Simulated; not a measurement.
Reaction (formal exchange of groups at the Al–F bond): `C[O][Al]([F])[SiH3]` + CH₄ → `C[O][Al]([CH3])[SiH3]` + H–F

Calculated with an electronic-structure code (gas phase, PBE0-D4/def2-TZVP geometries, no zero-point term in ΔE). CBS: MP2 limit from def2 TZ/QZ plus the TZ coupled-cluster correction, frozen cores. This one scheme is used for every species. Functionals use def2-TZVPP. B3LYP here is the variant with VWN-RPA as its local correlation; programs differ in this. Each species was taken in one conformer, which may not be the lowest.

`C[O][Al]([F])[SiH3]`:

Cartesian coordinates in Å:
```
C -0.013 -1.216 1.766
O -0.178 -1.511 0.411
Al -0.192 -0.688 -1.048
F -0.443 -1.591 -2.402
Si 0.131 1.718 -1.258
H 0.839 -1.772 2.169
H -0.905 -1.515 2.326
H 0.160 -0.148 1.947
H 0.367 2.340 0.075
H 1.302 2.022 -2.125
H -1.068 2.362 -1.862
```

CH₄:

```xyz
5

C     0.000    0.000    0.000
H     0.707    0.726   -0.399
H    -1.014    0.382   -0.111
H     0.211   -0.170    1.056
H     0.096   -0.939   -0.545
```

`C[O][Al]([CH3])[SiH3]`:

Cartesian coordinates in Å:
```
C 0.576 -1.266 -2.037
O 1.048 -0.499 -0.971
Al 0.336 0.282 0.350
C 1.516 1.240 1.562
Si -2.106 0.120 0.611
H 0.861 -0.805 -2.989
H 1.017 -2.269 -2.005
H -0.516 -1.376 -2.027
H 2.562 1.144 1.265
H 1.417 0.867 2.587
H 1.267 2.305 1.593
H -2.467 -0.759 1.763
H -2.794 -0.437 -0.590
H -2.717 1.453 0.888
```

H–F:

Cartesian coordinates in Å:
```
F -0.454 -0.058 -0.048
H 0.454 0.058 0.048
```

CCSD(T)/CBS gives +191.3 kJ/mol.

Problem. Another level gave +190.1 kJ/mol. Which?
A. B3LYP/def2-TZVPP
B. RPA@PBE/def2-TZVPP
C. PBE-D4/def2-TZVPP
D. SCS-MP2/def2-TZVPP

Solution. B. RPA@PBE/def2-TZVPP 190.1, PBE-D4 181.9, B3LYP 202.6, SCS-MP2/def2-TZVPP 198.2 kJ/mol.

Largest T1 diagnostic among the species: 0.013.

Leaving LDA and LC-ωPBE aside and taking each functional with its dispersion term where it has one, the values, not all of them listed here, spread over 21.7 kJ/mol, from revPBE-D4 to BHLYP-D4. LDA lies −7.0 kJ/mol from PBE without D4. The D4 term adds −5.8 kJ/mol with B3LYP and −3.4 kJ/mol with PBE0; it sums over pairs of atoms, weighted by their polarisabilities, and B3LYP, whose exchange is more repulsive, gets the larger term. In def2-TZVPP, CCSD(T) changes the Hartree–Fock value by −22.6 kJ/mol (the triples alone add −3.2 kJ/mol) and MP2 changes it by −20.9 kJ/mol.

CCSD(T)/CBS has its own doubt, a few kJ/mol and more with outer-core shells, so smaller differences from it don't rank the levels.

Wall-clock times of runs on species here (2 to 14 atoms): revPBE-D4/def2-TZVPP single point (4 runs), 0.15 to 2.7 s each on 2 to 4 threads; PBE-D4/def2-TZVPP single point (4 runs), 0.2 to 3.3 s each on 2 to 4 threads; BHLYP-D4/def2-TZVPP single point (4 runs), 0.2 to 4.1 s each on 2 to 4 threads; LC-wPBE/def2-TZVPP single point (2 runs), 2.7 to 3.5 s each on 4 threads; PBE0-D4/def2-TZVP vibrational analysis (4 runs), 1.2 s to 3.8 min each on 2 to 4 threads; CCSD(T)/def2-TZVPP single point (4 runs), 0.25 s to 7.6 min each on 2 to 4 threads. They ran on Arm Neoverse V2 or Intel Xeon Platinum 8259CL (where recorded). Some hosts were shared, so the times are rough. The program was a development build.
